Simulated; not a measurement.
Reaction (formal exchange of groups at the Al–N bond): `[OH][AlH][NH][SiH3]` + `NC(=O)S` → `O=[C](S)[AlH][OH]` + `NN[SiH3]`

Calculated with an electronic-structure code (gas phase, PBE0-D4/def2-TZVP geometries, no zero-point term in ΔE). CBS: MP2 limit from def2 TZ/QZ plus the TZ coupled-cluster correction, frozen cores. DFT in def2-TZVPP. B3LYP here is the variant with VWN-RPA as its local correlation; programs differ in this. One conformer a species, not always the lowest.

Problem. Is it downhill or uphill in electronic energy at CCSD(T)/CBS, and by how much? (An estimate is asked.)

Solution. The calculation gave: Uphill: ΔE = +3.11 eV.

Problem. What do these levels give: LDA (SPW92), B97M-V, B3LYP-D4, r2SCANh-D4, B2PLYP, PBE0, r2SCANh, MP2/def2-SVP, CCSD(T)/def2-SVP, HF/def2-TZVPP, SCS-MP2/def2-TZVPP, HF/def2-QZVPP? (Estimate.)

Solution. The calculation gave: LDA (SPW92) 3.07, B97M-V 3.16, B3LYP-D4 3.04, r2SCANh-D4 3.20, B2PLYP 3.12, PBE0 3.07, r2SCANh 3.20, MP2/def2-SVP 3.28, CCSD(T)/def2-SVP 3.12, HF/def2-TZVPP 3.32, SCS-MP2/def2-TZVPP 3.19, HF/def2-QZVPP 3.32 eV.

Largest T1 diagnostic among the species: 0.017.

From PBE to PBE0 (25 % exact exchange), in def2-TZVPP and without D4, ΔE moves by +0.16 eV. Leaving LDA and LC-ωPBE aside and taking each functional with its dispersion term where it has one, the values, not all of them listed here, spread over 0.35 eV, from revPBE-D4 to r2SCAN0-D4. LDA lies +0.15 eV from PBE without D4. In def2-TZVPP, CCSD(T) changes the Hartree–Fock value by −0.20 eV (the triples alone add −0.04 eV) and MP2 changes it by −0.05 eV.

Wall times of runs on species here (7 to 10 atoms): revPBE-D4/def2-TZVPP single point (4 runs), 1.2 to 3 s each; PBE0-D4/def2-TZVPP single point (4 runs), 1.6 to 4 s each; B97M-V/def2-TZVPP single point (4 runs), 3.6 to 12 s each; PBE0-D4/def2-TZVP vibrational analysis (4 runs), 46 s to 2.7 min each. They ran on 2 threads of various Arm Neoverse and Intel Xeon processors (where recorded). Some hosts were shared with other jobs. The program was a development build.
